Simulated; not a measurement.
A nucleus of charge 82.5 with 82 electrons, 82 electrons, occupied as [Hg] 6p2. Calculated with a radial shooting solver on a logarithmic mesh with Libxc functionals: scalar-relativistic Kohn-Sham, SCAN, spin-polarised, spherical densities, finite nucleus; open shells are filled with parallel spins first (spin-orbit coupling, left out, can overturn this in heavy ions); meta-GGA in the generalised Kohn-Sham scheme; Fermi nuclear charge, rms radius 5.5012 fm.

Radial electron density D(r) = 4 pi r^2 rho(r):

| r (bohr) | D(r) (e/bohr) | spin D(r) |
|---|---|---|
| 0.0008236 | 9.621 | -0.0000458 |
| 0.001125 | 15.08 | -0.0000701 |
| 0.001525 | 22.94 | -0.000103 |
| 0.002083 | 34.41 | -0.000143 |
| 0.002823 | 49.41 | -0.000178 |
| 0.003826 | 67.90 | -0.000172 |
| 0.005227 | 88.52 | -0.0000330 |
| 0.007084 | 106.0 | 0.000432 |
| 0.009678 | 115.3 | 0.00164 |
| 0.01312 | 112.6 | 0.00410 |
| 0.01792 | 103.8 | 0.00846 |
| 0.02429 | 105.7 | 0.0138 |
| 0.03291 | 129.1 | 0.0165 |
| 0.04496 | 155.1 | 0.0102 |
| 0.06094 | 147.0 | -0.00301 |
| 0.08325 | 123.2 | -0.00214 |
| 0.1128 | 136.8 | 0.0211 |
| 0.1529 | 142.3 | 0.0183 |
| 0.2089 | 94.98 | -0.00238 |
| 0.2831 | 88.40 | 0.0384 |
| 0.3868 | 95.53 | 0.0188 |
| 0.5242 | 54.33 | 0.0153 |
| 0.7104 | 29.48 | 0.135 |
| 0.9706 | 22.79 | 0.00506 |
| 1.315 | 12.60 | -0.00914 |
| 1.797 | 5.454 | 0.527 |
| 2.435 | 2.480 | 0.868 |
| 3.327 | 0.9772 | 0.641 |
| 4.509 | 0.2521 | 0.216 |
| 6.111 | 0.03305 | 0.0316 |
| 8.349 | 0.001556 | 0.00154 |

D(r) has 4 maxima, at r = 0.0105, 0.0491, 0.137, 0.349 bohr, and minima at 0.0204, 0.0873, 0.247 bohr, inside which lie 1.87, 10.95, 29.96 electrons.

Time and hardware: the run behind this needed 0.47 s of wall time on one thread (processor not recorded).
